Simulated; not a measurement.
Valence configurations of Po. All-electron calculation, scalar-relativistic Kohn-Sham, PBE, spin-polarised, spherical densities, finite nucleus; open shells are filled with parallel spins first (spin-orbit coupling, left out, can overturn this in heavy ions); Fermi nuclear charge, rms radius 5.5628 fm. Program: a radial shooting solver on a logarithmic mesh with Libxc functionals. Energies are relative to [Hg] 6p4; eigenvalues in eV for spin up.

| valence | E (eV) | moment (Bohr magnetons) | e(4f) | e(5d) | e(6p) | e(6s) |
|---|---|---|---|---|---|---|
| [Hg] 6p4 | 0.000 | 2 | -173.07 | -33.245 | -6.109 | -17.307 |
| [Xe] 4f14 5d9 6s2 6p5 | 29.551 | 2 | -179.57 | -38.147 | -6.921 | -19.164 |
| [Xe] 4f14 5d8 6s2 6p6 | 61.947 | 2 | -186.06 | -42.967 | -7.679 | -20.913 |
| [Xe] 4f14 5d8.5 6s1.5 6p6 | 51.663 | 2 | -183.65 | -41.355 | -7.603 | -20.559 |
| [Xe] 4f14 5d10 6s1 6p5 | 11.425 | 2 | -174.86 | -34.950 | -6.759 | -18.432 |
| [Xe] 4f14 5d9.5 6s0.5 6p6 | 32.647 | 1 | -178.89 | -38.026 | -7.201 | -19.498 |
| [Xe] 4f14 5d9.5 6s2 6p4.5 | 14.416 | 2 | -176.32 | -35.709 | -6.524 | -18.252 |
| [Xe] 4f13 5d10 6s2 6p5 | 177.43 | 2 | -194.62 | -39.806 | -6.928 | -19.269 |
| [Xe] 4f14 5d10 6p6 | 23.775 | 0 | -176.55 | -36.304 | -6.868 | - |
| [Xe] 4f13 5d9.5 6s2 6p5.5 | 194.40 | 2 | -197.93 | -42.281 | -7.313 | -20.162 |

NIST lists [Hg] 6p4 as the ground configuration; this level of theory agrees among the configurations tried. The energies are those of spherical high-spin densities, not of single terms.

Time and hardware: 10 timed runs behind this took 0.3 to 0.34 s of wall time each (median 0.32 s), on one thread (processor not recorded).
